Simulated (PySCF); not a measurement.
Ranking problems on computed properties.

All species are isolated and taken at one optimised geometry, non-relativistic unless stated. Electronic properties by PySCF.

The conformers computed, where there is a choice (atom-mapped SMILES and torsion angles):
- `[O:1]=[C:2]([O-:3])[C@H:4]1[CH2:5][O:6]1`: O1–C2–C4–C5 -24°
- `[CH3:1]/[C:2]([SiH3:3])=[P:4]\[CH2:5][CH2:6][C:7]([F:8])([F:9])[F:10]`: C2–P4–C5–C6 -179°, P4–C5–C6–C7 180°, C5–C6–C7–F8 60°
- `[O:1]=[C:2]1[CH2:3][O:4][C@H:5]1[c:6]1[cH:7][cH:8][cH:9][o:10]1`: O4–C5–C6–C7 44°
- `[CH3:1][SiH:2]([CH3:3])[CH2:4][CH2:5][C:6]#[C:7][CH2:8][Cl:9]`: C1–Si2–C4–C5 179°, Si2–C4–C5–C6 -177°
- `[CH3:1][CH2:2][C:3]([CH3:4])([CH3:5])[C:6](=[O:7])[F:8]`: C1–C2–C3–C4 61°, C2–C3–C6–O7 125°
- `[CH2:1]=[CH:2][C:3]([CH:4]=[CH2:5])([CH:6]=[CH2:7])[CH:8]=[CH2:9]`: C1–C2–C3–C4 25°, C2–C3–C4–C5 -142°, C2–C3–C6–C7 -25°, C2–C3–C8–C9 -97°
- `[CH2:1]=[C:2]([CH3:3])[P:4]([SiH3:5])[CH2:6][C:7]([F:8])([F:9])[F:10]`: C1–C2–P4–Si5 97°, C2–P4–C6–C7 -172°, P4–C6–C7–F8 -65°

The conformers of `CO[C@@H]1OC[C@H](CC(F)F)O1`, `C[C@@H]1CC[C@@H](CF)O1`, `C=CC1=C(C=C)CCC1` and `C=C(CCl)[C@@H]1CCC[SiH2]1` aren't listed.

Task: Rank by smallest rotational constant, highest first (GFN2-xTB).
A. `C1O[C@H]1C(=O)[O-]`
B. `O=C1CO[C@H]1c1ccco1`
C. `C/C([SiH3])=P\CCC(F)(F)F`
D. `CC1=CN=N[N-]1`

Result: D (2.706 GHz), A (2.424 GHz), B (0.855 GHz), C (0.306 GHz).

Task: By how much do the two ends of that ranking differ?

Result: By 2.400 GHz, between `Cc1cnn[n-]1` and `C/C([SiH3])=P\CCC(F)(F)F`.

Task: Rank by HOMO–LUMO gap, lowest first (PBE0/pcSseg-1 at GFN2-xTB geometries).
A. `CCC(C(F)=O)(C)C`
B. `C=CC(C=C)(C=C)C=C`
C. `C[C@@H]1CC[C@@H](CF)O1`
D. `O=C1CO[C@H]1C1=CC=CO1`
E. `CO[C@@H]1OC[C@H](CC(F)F)O1`
F. `C=C(CCl)[C@@H]1CCC[SiH2]1`
G. `C[SiH](C)CCC#CCCl`
H. `C=CC1=C(C=C)CCC1`

Result: H (4.75 eV), D (5.56 eV), F (6.96 eV), B (7.15 eV), G (7.39 eV), A (8.39 eV), C (8.66 eV), E (9.30 eV).

Task: Give the two extremes of that set in kcal/mol.

Result: `C=CC1=C(C=C)CCC1`: 110 kcal/mol; `CO[C@@H]1OC[C@H](CC(F)F)O1`: 214 kcal/mol.

Task: Rank by HOMO energy, lowest first (PBE0/pcSseg-1 at GFN2-xTB geometries).
A. `CCC(C)(C)C(=O)F`
B. `C[SiH](C)CCC#CCCl`
C. `C=C(C)P([SiH3])CC(F)(F)F`
D. `C[C@@H]1CC[C@@H](CF)O1`
E. `O=C1CO[C@H]1c1ccco1`
F. `CO[C@@H]1OC[C@H](CC(F)F)O1`

Result: A (-8.68 eV), F (-7.89 eV), B (-7.50 eV), D (-7.23 eV), C (-6.87 eV), E (-6.72 eV).

Task: Rank by dipole moment, highest first (PBE0/pcSseg-1 at GFN2-xTB geometries).
A. `CCC(C)(C)C(=O)F`
B. `O=C1CO[C@H]1c1ccco1`
C. `C=C(C)P([SiH3])CC(F)(F)F`
D. `C/C([SiH3])=P\CCC(F)(F)F`
E. `C=CC(C=C)(C=C)C=C`
F. `C[SiH](C)CCC#CCCl`
G. `Cc1ccpcc1C`

Result: A (3.13 D), C (2.94 D), F (2.76 D), G (2.52 D), D (1.77 D), B (1.17 D), E (0.00 D).

Task: By how much do the two ends of that ranking differ?

Result: By 3.13 D, between `CCC(C)(C)C(=O)F` and `C=CC(C=C)(C=C)C=C`.

Cost: 13 timed runs behind this (PBE0/pcSseg-1 NMR shielding; inputs of 9 to 22 atoms) took 10 s to 2 min of wall time each (median 53 s), on one thread of various Arm Neoverse processors (where recorded). Some hosts were shared with other jobs, which can slow a run.
